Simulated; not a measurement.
The numbers below are computed, except where a source is named.
Correlation energies from several functionals, in hartree. Species: B2+ [He] 2s1; Au [Xe] 4f14 5d10 6s1; Mg2+ [Ne]; Fm97+ [He] 2s1; Rb [Kr] 5s1. Code: a radial shooting solver on a logarithmic mesh with Libxc functionals. Model: non-relativistic Kohn-Sham, exchange-only LDA, spin-polarised, spherical densities, point nucleus. Every spin shell is full or empty, so the densities are truly spherical. Functionals are evaluated on that one density, not self-consistently.

| functional | B2+ | Au | Mg2+ | Fm97+ | Rb |
|---|---|---|---|---|---|
| PW92 | -0.18891 | -8.2009 | -0.81651 | -0.41947 | -3.3423 |
| VWN5 | -0.18984 | -8.2346 | -0.82069 | -0.41991 | -3.3574 |
| Wigner | -0.11094 | -4.2574 | -0.52787 | -0.12008 | -1.9266 |
| Chachiyo | -0.18537 | -8.1100 | -0.80116 | -0.41690 | -3.2947 |
| PBE | -0.055221 | -4.8286 | -0.37285 | -0.058656 | -1.7958 |
| PBEsol | -0.070958 | -5.4058 | -0.43927 | -0.077963 | -2.0525 |
| P86 | -0.057407 | -5.4250 | -0.41675 | -0.37178 | -2.0465 |
| PW91 | -0.064943 | -5.1786 | -0.41074 | -0.10112 | -1.9479 |
| AM05 | -0.16524 | -7.7257 | -0.73595 | -0.36729 | -3.0896 |
| revTPSS | -0.056177 | -4.8668 | -0.38584 | -0.059047 | -1.8249 |
| r2SCAN | -0.052909 | -4.8872 | -0.36742 | -0.063870 | -1.8123 |

Cost: 5 timed runs behind this took 0.06 to 0.33 s of wall time each (median 0.1 s), on one thread (processor not recorded).
